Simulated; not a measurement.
All-electron atom: Md V in [Rn] 5f11.

Method: Dirac Kohn-Sham, RPBE, spin-unpolarised, spherical densities, finite nucleus; open shells fill j = l - 1/2 first; Fermi nuclear charge, rms radius 5.89 fm (estimated from 0.836 A^(1/3) + 0.57 fm); computed with a radial shooting solver on a logarithmic mesh with Libxc functionals.

Energy parts (eV):
total: -974408.22
kinetic: 1263264.25
electron-nucleus: -2576111.52
Hartree: 353982.36
exchange-correlation: -15543.31

Orbitals (lengths in bohr, moments of r in powers of bohr):
1s1/2: occ. 2; eigenvalue (eV) -145816.6; <r^4> 1.173e-07; small-component weight 1.59e-01
2s1/2: occ. 2; eigenvalue (eV) -28289.97; <r^4> 0.00001510; small-component weight 3.82e-02
2p1/2: occ. 2; eigenvalue (eV) -27414.85; <r^4> 8.325e-06; small-component weight 3.85e-02
2p3/2: occ. 4; eigenvalue (eV) -21257.06; <r^4> 0.00001881; small-component weight 3.11e-02
3s1/2: occ. 2; eigenvalue (eV) -7381.480; <r^4> 0.0005365; small-component weight 1.33e-02
3p1/2: occ. 2; eigenvalue (eV) -6970.700; <r^4> 0.0004451; small-component weight 1.33e-02
3p3/2: occ. 4; eigenvalue (eV) -5517.610; <r^4> 0.0008031; small-component weight 1.11e-02
3d3/2: occ. 4; eigenvalue (eV) -4871.866; <r^4> 0.0004957; small-component weight 1.10e-02
3d5/2: occ. 6; eigenvalue (eV) -4594.884; <r^4> 0.0005824; small-component weight 1.05e-02
4s1/2: occ. 2; eigenvalue (eV) -2012.435; <r^4> 0.01040; small-component weight 5.00e-03
4p1/2: occ. 2; eigenvalue (eV) -1819.812; <r^4> 0.01031; small-component weight 4.91e-03
4p3/2: occ. 4; eigenvalue (eV) -1423.564; <r^4> 0.01735; small-component weight 4.07e-03
4d3/2: occ. 4; eigenvalue (eV) -1119.923; <r^4> 0.01724; small-component weight 3.85e-03
4d5/2: occ. 6; eigenvalue (eV) -1049.976; <r^4> 0.01975; small-component weight 3.66e-03
4f5/2: occ. 6; eigenvalue (eV) -649.9104; <r^4> 0.01814; small-component weight 3.31e-03
4f7/2: occ. 8; eigenvalue (eV) -630.3612; <r^4> 0.01934; small-component weight 3.24e-03
5s1/2: occ. 2; eigenvalue (eV) -500.5068; <r^4> 0.1676; small-component weight 1.75e-03
5p1/2: occ. 2; eigenvalue (eV) -420.2088; <r^4> 0.1921; small-component weight 1.65e-03
5p3/2: occ. 4; eigenvalue (eV) -316.6253; <r^4> 0.3269; small-component weight 1.33e-03
5d3/2: occ. 4; eigenvalue (eV) -198.9670; <r^4> 0.4932; small-component weight 1.11e-03
5d5/2: occ. 6; eigenvalue (eV) -183.6141; <r^4> 0.5747; small-component weight 1.04e-03
5f5/2: occ. 6; eigenvalue (eV) -53.4749; <r^4> 2.553; small-component weight 6.03e-04
5f7/2: occ. 5; eigenvalue (eV) -51.0891; <r^4> 2.867; small-component weight 5.76e-04
6s1/2: occ. 2; eigenvalue (eV) -106.9906; <r^4> 3.709; small-component weight 4.44e-04
6p1/2: occ. 2; eigenvalue (eV) -82.0325; <r^4> 5.526; small-component weight 3.67e-04
6p3/2: occ. 4; eigenvalue (eV) -64.2594; <r^4> 10.48; small-component weight 2.66e-04

The highest occupied level is 5f7/2 at -51.089 eV. For comparison, the ionisation energy in NIST's Atomic Spectra Database is 54 eV (theoretical). In exact Kohn-Sham theory the highest level is minus the ionisation energy, but local and semilocal functionals leave it too shallow, through self-interaction and a potential that decays too fast; potentials with the right tail come closer. Summed over all electrons, <r^2> = 44.05 bohr^2, which gives a Langevin (diamagnetic) susceptibility term of -34.9 x 10^-6 cm^3/mol.

Beside tabulated values, note that spin-unpolarised runs miss the spin-polarisation part of the exchange energy of open shells.

Time and hardware: the calculation behind this needed 0.25 s on one thread (processor not recorded).
